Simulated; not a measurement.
Values are calculated unless marked as measured or tabulated.
Isoelectronic series with 23 electrons, all held in the configuration [Ar] 3d5, which need not be the ground one along the series. Code: a radial shooting solver on a logarithmic mesh with Libxc functionals. Model: Dirac Kohn-Sham, BLYP, spin-unpolarised, spherical densities, point nucleus; open shells fill j = l - 1/2 first. Total energies (hartree) and mean radii <r> (bohr):

ion	E (hartree)	3d5/2	3d3/2
Tm46+	-11846.8448	0.1870	0.1833
Yb47+	-12239.6645	0.1836	0.1799
Lu48+	-12640.1065	0.1804	0.1766
Hf49+	-13048.2631	0.1773	0.1735
Ta50+	-13464.2302	0.1743	0.1704
W51+	-13888.1077	0.1713	0.1674
Re52+	-14319.9995	0.1685	0.1646
Os53+	-14760.0137	0.1658	0.1618
Ir54+	-15208.2628	0.1632	0.1591
Pt55+	-15664.8644	0.1606	0.1565
Au56+	-16129.9407	0.1581	0.1540
Hg57+	-16603.6194	0.1557	0.1515
Tl58+	-17086.0338	0.1534	0.1491
Pb59+	-17577.3229	0.1511	0.1468
Bi60+	-18077.6324	0.1489	0.1446
Po61+	-18587.1143	0.1468	0.1424
At62+	-19105.9279	0.1447	0.1403

Run times: 17 timed runs behind this took 0.08 s of wall time each, on one thread (processor not recorded).
